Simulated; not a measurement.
Values are calculated unless marked as measured or tabulated.
Ionisation ladder of americium, from Am LXVII to Am LXXXVIII. Each ion is in the ground configuration listed by NIST, and IE = E(next ion) - E(this ion). Level of theory: Dirac Kohn-Sham, relativistic LDA (MacDonald-Vosko exchange, VWN5 correlation), spin-unpolarised, spherical densities, finite nucleus; open shells fill j = l - 1/2 first; Fermi nuclear charge, rms radius 5.9048 fm (a radial shooting solver on a logarithmic mesh with Libxc functionals).

species      configuration  E (hartree)  IE, Delta-SCF (eV)  <r> HOMO (bohr)  IE, NIST (eV)    kind  error (eV)
Am LXVII     [Ar] 3d10 4s1  -26465.4907              5052.9            0.271           5050  theory        +2.9
Am LXVIII        [Ar] 3d10  -26279.8007              8038.2            0.130           8040  theory        -1.8
Am LXIX           [Ar] 3d9  -25984.4022              8216.6            0.130           8210  theory        +6.6
Am LXX            [Ar] 3d8  -25682.4492              8396.4            0.129           8390  theory        +6.4
Am LXXI           [Ar] 3d7  -25373.8883              8577.6            0.128           8590  theory       -12.4
Am LXXII          [Ar] 3d6  -25058.6667              8760.3            0.128           8770  theory        -9.7
Am LXXIII         [Ar] 3d5  -24736.7324              8944.3            0.127           8950  theory        -5.7
Am LXXIV          [Ar] 3d4  -24408.0343              9376.1            0.121           9380  theory        -3.9
Am LXXV           [Ar] 3d3  -24063.4706              9569.9            0.121           9560  theory        +9.9
Am LXXVI          [Ar] 3d2  -23711.7818              9765.2            0.120           9770  theory        -4.8
Am LXXVII         [Ar] 3d1  -23352.9160              9961.9            0.119           9960  theory        +1.9
Am LXXVIII            [Ar]  -22986.8236             10487.1            0.140          10490  theory        -2.9
Am LXXIX      [Ne] 3s2 3p5  -22601.4314             10655.0            0.139          10650  theory        +5.0
Am LXXX       [Ne] 3s2 3p4  -22209.8656             10823.4            0.139          10830  theory        -6.6
Am LXXXI      [Ne] 3s2 3p3  -21812.1127             10991.9            0.138          11000  theory        -8.1
Am LXXXII     [Ne] 3s2 3p2  -21408.1667             12414.0            0.122          12400  theory       +14.0
Am LXXXIII    [Ne] 3s2 3p1  -20951.9612             12604.9            0.122          12600  theory        +4.9
Am LXXXIV         [Ne] 3s2  -20488.7388             13013.8            0.131          13000  theory       +13.8
Am LXXXV          [Ne] 3s1  -20010.4918             13181.4            0.130          13190  theory        -8.6
Am LXXXVI             [Ne]  -19526.0825               27093           0.0531          27110  theory       -16.7
Am LXXXVII    [He] 2s2 2p5  -18530.4220               27545           0.0528          27550  theory        -5.4
Am LXXXVIII   [He] 2s2 2p4  -17518.1758               27998           0.0525          28040  theory       -42.4

Reference values: NIST Atomic Spectra Database (exp. = measured, semi-emp. = semi-empirical, theory = theoretical value adopted there). The ionisation energy per charge of the ion left behind rises most, in proportion, at Am LXXXVI ([Ne]), from 155.08 to 315.04 eV. Spin polarisation and multiplet splitting are left out, so open shells lie too high by an amount that depends on their filling.

Beside tabulated values, note that spin-unpolarised runs miss the spin-polarisation part of the exchange energy of open shells.

Time and hardware: 23 timed runs behind this took 0.03 to 0.08 s of wall time each (median 0.06 s), on one thread (processor not recorded).
